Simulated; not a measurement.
Consider the redistribution: `CB[SiH2]Cl` + `N[SiH2]N[SiH2]O` → `N[SiH2]N[SiH2]Cl` + `CB[SiH2]O`.

Isolated molecules relaxed with PBE0-D4/def2-TZVP; ΔE leaves out vibrations. CCSD(T)/CBS adds triple-zeta CCSD(T) − MP2 to the extrapolated MP2 energy (def2 sets, frozen cores). Functionals use def2-TZVPP. B3LYP here is the variant with VWN-RPA as its local correlation; programs differ in this. One conformer a species, not always the lowest.

```csv
level,ΔE (kcal/mol),difference from CCSD(T)/CBS
r2SCAN-D4,2.2,-0.3
B3LYP-D4,1.9,-0.6
PBE,2.3,-0.2
HF/def2-TZVPP,2.7,0.2
MP2/def2-TZVPP,2.5,0.0
SCS-MP2/def2-TZVPP,2.5,0.0
CCSD/def2-TZVPP,2.6,0.1
CCSD(T)/def2-TZVPP,2.5,0.0
MP2/def2-QZVPP,2.5,0.0
CCSD/CBS(def2),2.5,0.0
CCSD(T)/CBS,2.5,0
```

Largest T1 diagnostic among the species: 0.011.

CCSD(T)/CBS has its own doubt, a few kJ/mol and more with outer-core shells, so smaller differences from it don't rank the levels.

Wall times of runs on species here (10 to 13 atoms): PBE0-D4/def2-TZVPP single point (4 runs), 3.1 to 4.7 s each; CCSD(T)/def2-TZVPP single point (4 runs), 2 to 6.2 min each. They ran on 2 to 4 threads of Arm Neoverse V1 or Arm Neoverse V2. The hosts were shared, and the program was a development build.
